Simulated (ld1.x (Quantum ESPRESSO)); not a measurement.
LDA (PZ) PAW dataset for Fr, scalar-relativistic all-electron reference.

Fr (Z = 87), PAW, made with ld1.x (Quantum ESPRESSO) 7.5 (LDA (PZ), scalar-relativistic). Core [Xe] 4f14 5d10, reference 6s2 6p6 6d0 7s1 7p0. Waves: 6s (bound): rcut 2.50, rcutus 3.30 bohr; 7s (bound): rcut 2.50, rcutus 3.30 bohr; 6p (bound): rcut 3.35, rcutus 4.15 bohr; 7p (bound, empty): rcut 3.35, rcutus 4.15 bohr; 6d (bound, empty): rcut 3.55, rcutus 4.70 bohr; 6d channel at 0.9 Ry: rcut 3.55, rcutus 4.70 bohr. Local part: all-electron potential smoothed inside 3.80 bohr (lloc = -1). Core correction: Bessel-smoothed model core inside 2.05 bohr. Augmentation charge: PSQ, inside the norm-conserving radii.

All-electron outer shells of the reference configuration (LDA (PZ), scalar-relativistic, ld1.x):

| shell | level (eV) | outermost node (bohr) | outermost maximum (bohr) |
| --- | --- | --- | --- |
| 5p | -143.56 | 0.44 | 0.79 |
| 5d | -57.70 | 0.47 | 0.91 |
| 6s | -28.70 | 0.88 | 1.58 |
| 6p | -12.34 | 1.01 | 1.93 |
| 7s | -2.34 | 2.12 | 4.52 |
| 7p | -0.65 | 2.80 | 6.83 |
| 6d | -0.31 | 1.29 | 4.36 |

Calculated quality:

```json
{"Configuration tests": "test run stopped at test 6 of 9 (negative rho)", "Lowest eigenvalue of the overlap operator": "-3.19 (d channel); it is negative, so in a basis up to 400 Ry S is not positive definite and the file is unfit for use", "Density cutoff estimated by the generator": "57 Ry"}
```

The ghost test of this file was not conclusive. Its overlap operator is not positive definite in a basis up to 400 Ry (lowest eigenvalue p -0.11, d -3.19), so the file is unfit for use: the generalised eigenproblem breaks down once the basis is large enough, and its test numbers describe a broken file.

Generation and tests took about 1.8 s on one core of a shared server CPU.
